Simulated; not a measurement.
Molecular dynamics of Cl$_{2}$H$_{2}$OSi

The input (input.yaml):

```yaml
crystal:
  periodic: [false, false, false]
  atoms:
    - { symbol: Si, position_ang: [0.001001, -0.005208, 0.192493] }
    - { symbol: H, position_ang: [0.321006, 0.244968, 1.608076] }
    - { symbol: Cl, position_ang: [1.729924, -0.116348, -0.914357] }
    - { symbol: Cl, position_ang: [-1.11006, 1.547447, -0.570194] }
    - { symbol: O, position_ang: [-0.83545, -1.414157, 0.118954] }
    - { symbol: H, position_ang: [-1.138221, -1.726002, -0.740073] }
basis:
  gaussian: { orbitals: def2-SVP }
hamiltonian:
  xc: pbe0
  dispersion: d4
md:
  timestep: 1.0
  n_steps: 300
  ensemble: nvt_langevin
  temperature: 100.0
  initial_velocities: maxwell_boltzmann
  seed: 680302
  friction: 0.02
```

Run as:

```bash
$ dft run input.yaml --threads 1 --pin off --max-ram 2048MiB --backend cpu --events-out ev --progress --plain --runs-dir out
```

It starts from a relaxed structure.

Output, in part (step lines, the closing report, with atoms numbered from 0):

```
md step     0: t =     0.00 fs  T =    83.3 K  F+E_penalty+E_count = -34980.98823552 eV  E_kin = 0.064630 eV  (22 SCF iters)
[... lines left out ...]
Total energy: -34980.95115030 eV, -1285.5262438332 hartree
Atom 0 at    -0.154393    -0.332214     0.208644 Å, force     0.476058     0.081043     0.142454 eV/Å
Atom 1 at     0.176865    -0.325265     1.629525 Å, force    -0.054520     0.076985     0.323033 eV/Å
Atom 2 at     1.594194    -0.576929    -0.816504 Å, force     0.302739     0.110161    -0.251961 eV/Å
Atom 3 at    -1.007315     1.440927    -0.361413 Å, force    -0.101579     0.026779    -0.051256 eV/Å
Atom 4 at    -1.107421    -1.617103    -0.082880 Å, force    -0.434739    -0.157903     0.122533 eV/Å
Atom 5 at    -1.601889    -1.609955    -0.902231 Å, force    -0.187959    -0.137066    -0.284803 eV/Å
Dipole moment:    -0.245724    -0.069460    -0.080656 e Å
```

The steps, from the saved trajectory:

```json
{"time (fs)": "0", "T (K)": "83", "potential energy less start (eV)": "0.000"}
{"time (fs)": "10", "T (K)": "34", "potential energy less start (eV)": "0.026"}
{"time (fs)": "20", "T (K)": "41", "potential energy less start (eV)": "0.025"}
{"time (fs)": "30", "T (K)": "69", "potential energy less start (eV)": "0.012"}
{"time (fs)": "40", "T (K)": "55", "potential energy less start (eV)": "0.020"}
{"time (fs)": "50", "T (K)": "58", "potential energy less start (eV)": "0.011"}
{"time (fs)": "60", "T (K)": "67", "potential energy less start (eV)": "0.027"}
{"time (fs)": "70", "T (K)": "52", "potential energy less start (eV)": "0.025"}
{"time (fs)": "80", "T (K)": "51", "potential energy less start (eV)": "0.034"}
{"time (fs)": "90", "T (K)": "67", "potential energy less start (eV)": "0.016"}
{"time (fs)": "100", "T (K)": "65", "potential energy less start (eV)": "0.031"}
{"time (fs)": "110", "T (K)": "120", "potential energy less start (eV)": "0.009"}
{"time (fs)": "120", "T (K)": "74", "potential energy less start (eV)": "0.053"}
{"time (fs)": "130", "T (K)": "124", "potential energy less start (eV)": "0.027"}
{"time (fs)": "140", "T (K)": "79", "potential energy less start (eV)": "0.027"}
{"time (fs)": "150", "T (K)": "113", "potential energy less start (eV)": "0.036"}
{"time (fs)": "160", "T (K)": "137", "potential energy less start (eV)": "0.027"}
{"time (fs)": "170", "T (K)": "90", "potential energy less start (eV)": "0.063"}
{"time (fs)": "180", "T (K)": "148", "potential energy less start (eV)": "0.026"}
{"time (fs)": "190", "T (K)": "110", "potential energy less start (eV)": "0.058"}
{"time (fs)": "200", "T (K)": "124", "potential energy less start (eV)": "0.027"}
{"time (fs)": "210", "T (K)": "134", "potential energy less start (eV)": "0.034"}
{"time (fs)": "220", "T (K)": "72", "potential energy less start (eV)": "0.072"}
{"time (fs)": "230", "T (K)": "135", "potential energy less start (eV)": "0.043"}
{"time (fs)": "240", "T (K)": "67", "potential energy less start (eV)": "0.074"}
{"time (fs)": "250", "T (K)": "102", "potential energy less start (eV)": "0.049"}
{"time (fs)": "260", "T (K)": "99", "potential energy less start (eV)": "0.044"}
{"time (fs)": "270", "T (K)": "94", "potential energy less start (eV)": "0.055"}
{"time (fs)": "280", "T (K)": "93", "potential energy less start (eV)": "0.017"}
{"time (fs)": "290", "T (K)": "30", "potential energy less start (eV)": "0.052"}
{"time (fs)": "300", "T (K)": "88", "potential energy less start (eV)": "0.037"}
```

All steps were run. A run of 0.3 ps of so small a system gives no equilibrium averages.

The same pairs are bonded in the first frame and the last. Pairs count as bonded within 1.25 times the sum of covalent radii (0.12 Å more for H–H).

Last frame:

```xyz
6
Properties=species:S:1:pos:R:3
Si -0.154 -0.332 0.209
H 0.177 -0.325 1.629
Cl 1.594 -0.577 -0.817
Cl -1.007 1.441 -0.361
O -1.107 -1.617 -0.083
H -1.602 -1.610 -0.902
```

The run took 13 min on 1 thread of Arm Neoverse V1, on a shared host, peak memory 0.15 GiB.
